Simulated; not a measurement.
Cost and result for the atomization energy of CH₆FNOSi (`CO[SiH](N)F`) (11 atoms, 10 bonds).

Cartesian coordinates in Å:
```
C 1.581 0.194 1.054
O 0.439 -0.449 0.532
Si -0.459 0.105 -0.706
N -1.907 -0.758 -0.673
F -0.615 1.686 -0.493
H 1.384 1.248 1.273
H 2.422 0.132 0.355
H 1.862 -0.311 1.979
H 0.175 -0.030 -2.034
H -2.511 -0.818 -1.474
H -2.371 -0.999 0.186
```

The species carries charge 0 and has multiplicity 1. The geometry is a stationary point of PBE0-D4/def2-TZVP. It is one conformer, not always the lowest. Program: an electronic-structure code. All runs use 4 threads of a server CPU on a shared host. Times are those of one run each, without the atoms' runs, and a repeat can differ threefold. Electronic energies, without spin–orbit coupling; frozen cores. CCSD(T)/CBS adds CCSD(T) − MP2 in def2-TZVPP to the MP2 limit, and its time is that of the two runs behind it. T1 = 0.011. HSE06 is the plane-wave form, built on full-range PBE exchange.

CCSD(T)/CBS is a level of theory with its own doubt, some kJ/mol a heavy atom from the limit and from the frozen cores, so smaller differences don't rank the functionals.

```json
{"level": "PBE0-D4/def2-TZVPP", "functions": "250", "wall time": "1.5 s"}
{"level": "BHLYP-D4/def2-TZVPP", "functions": "250", "wall time": "1.6 s"}
{"level": "HSE06-D4/def2-TZVPP", "functions": "250", "wall time": "1.8 s"}
{"level": "r2SCAN-D4/def2-TZVPP (with forces)", "functions": "250", "wall time": "2.6 s"}
{"level": "r2SCANh-D4/def2-TZVPP", "functions": "250", "wall time": "2.7 s"}
{"level": "CCSD(T)/def2-SVP", "functions": "104", "wall time": "3.2 s"}
{"level": "ωB97X-V/def2-TZVPP", "functions": "250", "wall time": "3.8 s"}
{"level": "PBE-QIDH/def2-TZVPP", "functions": "250", "wall time": "3.9 s"}
{"level": "B2PLYP/def2-TZVPP", "functions": "250", "wall time": "4 s"}
{"level": "B97M-V/def2-TZVPP", "functions": "250", "wall time": "4.2 s"}
{"level": "MP2/def2-QZVPP", "functions": "478", "wall time": "16 s"}
{"level": "CCSD(T)/def2-TZVPP", "functions": "250", "wall time": "45 s"}
{"level": "CCSD(T)/CBS(def2)", "functions": "–", "wall time": "60 s"}
```

(1) What atomization energy does each give, and how far from CCSD(T)/CBS? (Estimate.)

Results:

(1) The program gave:
```tsv
level	atomization (kcal/mol)	difference from CCSD(T)/CBS	per bond
PBE0-D4/def2-TZVPP	1000.5	-11.2	-1.1
BHLYP-D4/def2-TZVPP	977.3	-34.4	-3.4
HSE06-D4/def2-TZVPP	1001.2	-10.5	-1.1
r2SCAN-D4/def2-TZVPP (with forces)	1006.2	-5.5	-0.6
r2SCANh-D4/def2-TZVPP	999.0	-12.7	-1.3
CCSD(T)/def2-SVP	934.7	-77.0	-7.7
ωB97X-V/def2-TZVPP	1011.6	-0.1	0.0
PBE-QIDH/def2-TZVPP	995.7	-16.0	-1.6
B2PLYP/def2-TZVPP	998.8	-12.9	-1.3
B97M-V/def2-TZVPP	1007.2	-4.5	-0.5
MP2/def2-QZVPP	1019.0	7.3	0.7
CCSD(T)/def2-TZVPP	981.4	-30.3	-3.0
CCSD(T)/CBS(def2)	1011.7	0.0	0.0
```

From BLYP to BHLYP (50 % exact exchange), in def2-TZVPP and without D4, the atomization energy moves by −25.5 kcal/mol: exact exchange takes away binding that semilocal exchange gives to molecules. In def2-TZVPP, CCSD(T) changes the Hartree–Fock value by +254.3 kcal/mol (the triples alone add +13.5 kcal/mol) and MP2 changes it by +273.5 kcal/mol; breaking electron pairs costs correlation energy, which Hartree–Fock lacks. The D4 term adds +7.5 kcal/mol with B3LYP and +3.9 kcal/mol with PBE0; it sums over pairs of atoms, weighted by their polarisabilities, and B3LYP, whose exchange is more repulsive, gets the larger term.

B3LYP here is the variant with VWN-RPA as its local correlation; programs differ in this.
